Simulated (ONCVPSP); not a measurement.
**How hard is this Pa (Z = 91) ONCV potential?**

Pa, optimised norm-conserving Vanderbilt (ONCV), made with ONCVPSP 4.0.1 (Wu-Cohen, scalar-relativistic). Core [Xe] 4f14 5d10, reference 5f2 6s2 6p6 6d1 7s2. Waves: 6s+7s: rc 2.50 bohr, ncon 3, nbas 6, qcut 5.7 1/bohr, 2 projectors; 6p: rc 2.50 bohr, ncon 3, nbas 6, qcut 4.9 1/bohr, 2 projectors, debl 0.8 Ha; 6d: rc 4.00 bohr, ncon 3, nbas 7, qcut 3.6 1/bohr, 2 projectors, debl 2 Ha; 5f: rc 1.50 bohr, ncon 5, nbas 9, qcut 9.9 1/bohr, local. Local part: the f channel. Core correction: polynomial model core, fcfact 0.7.

In the p channel the program set the typed energies aside and used -0.823, 0.250 Ha.

For each optimised wave give the share of its norm inside rc, the residual kinetic energy above qcut (Ha) and the cutoffs (Ha) for errors of 10, 1, 0.1 and 0.01 mHa per electron.

```tsv
wave	norm inside rc	residual KE	10 mHa	1 mHa	0.1 mHa	0.01 mHa
6s	0.966	1.7e-07	7.5	10.1	12.0	13.5
7s	0.090	8.1e-08	6.0	9.1	11.4	13.2
6p	0.852	5.1e-06	3.4	7.5	9.7	11.8
p projector 2	0.137	1.3e-05	3.4	8.1	10.5	12.3
6d	0.740	2.6e-07	2.9	3.9	4.8	5.4
d projector 2	0.179	6.1e-05	4.2	5.3	6.6	12.4
5f	0.549	1.4e-04	36.1	43.3	52.6	135.2
```

The occupied waves need 43 Ha and 53 Ha for 1 and 0.1 mHa. Note: ghosts flagged at negative energy: s at -159.2 eV, p at -27.0 eV; no localised positive-energy state flagged. A true bound ghost makes a file unfit for plane-wave use. 2 of 4 tests not solved or not reliable.

Time and hardware: the ONCVPSP run behind this took 6.3 s (wall time) on one thread (processor not recorded).
